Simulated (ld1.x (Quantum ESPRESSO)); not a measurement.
**Pseudopotential generation for Nb (Z = 41): ultrasoft, Wu–Cohen, scalar-relativistic.**

niobium, ultrasoft, made with ld1.x (Quantum ESPRESSO) 7.5 (Wu–Cohen, scalar-relativistic). Core [Kr], reference 4d4 5s1 5p0. Waves: 5s (bound): rcut 2.05, rcutus 2.80 bohr; 5s channel at 4.9 Ry: rcut 2.05, rcutus 2.80 bohr; 5p (bound, empty): rcut 3.80, rcutus 4.45 bohr; 5p channel at 0.3 Ry: rcut 3.80, rcutus 4.45 bohr; 4d (bound): rcut 0.40, rcutus 0.55 bohr; 4d channel at 1.05 Ry: rcut 0.40, rcutus 0.55 bohr; 4f channel at 0.05 Ry: rcut 3.05, rcutus 3.80 bohr. Local part: all-electron potential smoothed inside 1.95 bohr (lloc = -2). Core correction: none. Augmentation charge: built from norm-conserving waves at rcut, not smoothed further.

Q: Is a potential produced?

A: No. ld1.x (Quantum ESPRESSO) 7.5 stopped with "run_pseudo: Errors in PS-KS equation": the pseudo-atom solver did not find the valence states with the expected number of nodes, which is the usual sign of a ghost state. The 4d radius of 0.40 bohr lies inside the outermost node of the all-electron wave at 0.55 bohr. Before that it printed "Warning: n=3, l=2 expected 0 nodes, found 1".

The calculation behind this lasted 0.51 s of wall time on one thread (processor not recorded).
